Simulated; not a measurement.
Isolated molecules relaxed with PBE0-D4/def2-TZVP; ΔE leaves out vibrations. CCSD(T)/CBS is the MP2 limit (def2-TZVPP, def2-QZVPP) plus CCSD(T) − MP2 in def2-TZVPP, frozen cores. DFT in def2-TZVPP. For Ge, Se outer-core shells are correlated without core-valence functions, which leaves a few kJ/mol of doubt a bond. Scalar relativity is left out up to krypton. Each species was taken in one conformer, which may not be the lowest.

Consider the redistribution: `CC[N](C)[Ge]([Cl])([Cl])[Cl]` + `[AlH2][SeH]` → `[Cl][Ge]([Cl])([Cl])[SeH]` + `CC[N](C)[AlH2]`.

CCSD(T)/CBS gives +7.6 kJ/mol.

**Question.** Another level gave 0.0 kJ/mol. Which?
A. PBE0-D4/def2-TZVPP
B. SCS-MP2/def2-TZVPP
C. revPBE-D4/def2-TZVPP
D. BLYP-D4/def2-TZVPP

**Answer.** A. PBE0-D4 0.0, SCS-MP2/def2-TZVPP 6.0, revPBE-D4 -5.6, BLYP-D4 -10.7 kJ/mol.

Largest T1 diagnostic among the species: 0.012.

From BLYP to BHLYP (50 % exact exchange), in def2-TZVPP and without D4, ΔE moves by +12.8 kJ/mol. The D4 term adds +3.1 kJ/mol with B3LYP and +2.7 kJ/mol with PBE0; it sums over pairs of atoms, weighted by their polarisabilities, and B3LYP, whose exchange is more repulsive, gets the larger term. Leaving LDA and LC-ωPBE aside and taking each functional with its dispersion term where it has one, the values, not all of them listed here, spread over 16.0 kJ/mol, from BLYP-D4 to PBE-QIDH.

B3LYP here is the variant with VWN-RPA as its local correlation; programs differ in this.

CCSD(T)/CBS has its own doubt, a few kJ/mol and more with outer-core shells, so smaller differences from it don't rank the levels.

Wall times of runs on species here (5 to 16 atoms): BLYP-D4/def2-TZVPP single point (4 runs), 1.1 to 2.1 s each on 2 to 4 threads, plus one NVIDIA H100 GPU for one of the runs; PBE0-D4/def2-TZVP vibrational analysis (4 runs), 34 s to 3 min each on 2 to 4 threads, plus one NVIDIA H100 GPU for one of the runs. They ran on AMD EPYC 7R13 or Arm Neoverse V2 (where recorded). Some hosts and some GPUs were shared, and the program was a development build.
